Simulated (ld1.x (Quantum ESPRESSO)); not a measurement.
## Building the PAW potential for Pt (Z = 78) (PBE, scalar-relativistic).

The input file (ld1.x (Quantum ESPRESSO) 7.5):

```
&input
   title='Pt', zed=78., rel=1, dft='PBE', iswitch=3,
   config='[Xe] 4f14 5d8 6s0 6p0',
   nld=4, rlderiv=2.00, eminld=-11.0, emaxld=5.0, deld=0.04
 /
 &inputp
   pseudotype=3, lpaw=.true., tm=.true., lloc=-2, rcloc=1.05,
   nlcc=.true.,
   which_augfun='BG', rmatch_augfun=0.70,
   file_pseudopw='Pt.UPF', file_wfcaegen='ae.wfc', file_wfcncgen='nc.wfc', file_beta='beta', file_chi='chi', file_wfcusgen='us.wfc'
 /
8
5S  1  0   2.00   0.00  1.20  1.45  0.0
6S  2  0   0.00   0.00  1.20  1.45  0.0
5P  2  1   6.00   0.00  1.60  1.70  0.0
6P  3  1   0.00   0.00  1.60  1.70  0.0
5D  3  2   8.00   0.00  1.35  1.85  0.0
5D  3  2   0.00  -1.25  1.35  1.85  0.0
4F  4  3  14.00   0.00  0.90  1.15  0.0
4F  4  3   0.00  -5.95  0.90  1.15  0.0
 &test
   configts(1)='4f14 5s2 5p6 5d8 6s0 6p0'
 /
```

Command:

```bash
ld1.x < Pt.in > Pt.out
```

Output (shortened: banner, matrices, multipoles, cross overlaps and the repeated all-electron block are left out):

```
[... start of the log left out ...]
     s(5D/5D) =  1.000000  <r> =   1.5566  <r2> =    2.8380  r(max) =   1.2439
     s(6S/6S) =  1.000000  <r> =   2.4936  <r2> =    6.9789  r(max) =   2.1832
     s(6P/6P) =  1.000000  <r> =   3.1690  <r2> =   11.2812  r(max) =   2.7685

     ------------------------ End of All-electron run ------------------------

     --------------------- Generating PAW atomic setup --------------------

      Generating local potential from pseudized AE potential:
      Matching radius rcloc =   1.0500
      Enforcing V''(0)=0 (lloc=-2)

      Local pseudo, rcloc= 1.044 Estimated cut-off energy=    28.76 Ry

      Computing core charge for nlcc:

       r > 0.28 : true rho core
       r < 0.28 : rho core = a sin(br)/r    a= 211.79  b=   7.87

      Integrated core pseudo-charge :  24.73
      Wfc-us  5S rcutus= 1.445  Estimated cut-off energy=    26.24 Ry
      Wfc-us  6S rcutus= 1.445  Estimated cut-off energy=    52.10 Ry
      Wfc-us  5P rcutus= 1.679  Estimated cut-off energy=    30.32 Ry
      Wfc-us  6P rcutus= 1.679  Estimated cut-off energy=    55.74 Ry
      Wfc-us  5D rcutus= 1.856  Estimated cut-off energy=    33.83 Ry
      Wfc-us  5D rcutus= 1.856  Estimated cut-off energy=    36.99 Ry
      Wfc-us  4F rcutus= 1.154  Estimated cut-off energy=   123.90 Ry
      Wfc-us  4F rcutus= 1.154  Estimated cut-off energy=   177.49 Ry
      l=   3 integral=    0.000002760 r(ikk)     1.307727860

 %%%%%%%%%%%%%%%%%%%%%%%%%%%%%%%%%%%%%%%%%%%%%%%%%%%%%%%%%%%%%%%%%%%%%%%%%%%%%%
     Error in routine compute_chi (1):
     chi too large beyond r_c
 %%%%%%%%%%%%%%%%%%%%%%%%%%%%%%%%%%%%%%%%%%%%%%%%%%%%%%%%%%%%%%%%%%%%%%%%%%%%%%

     stopping ...
```

The run stopped because the function χ = (ε − T − V_loc)φ does not vanish beyond the cutoff radius.

The run took about 0.17 s on one core of a shared server CPU.
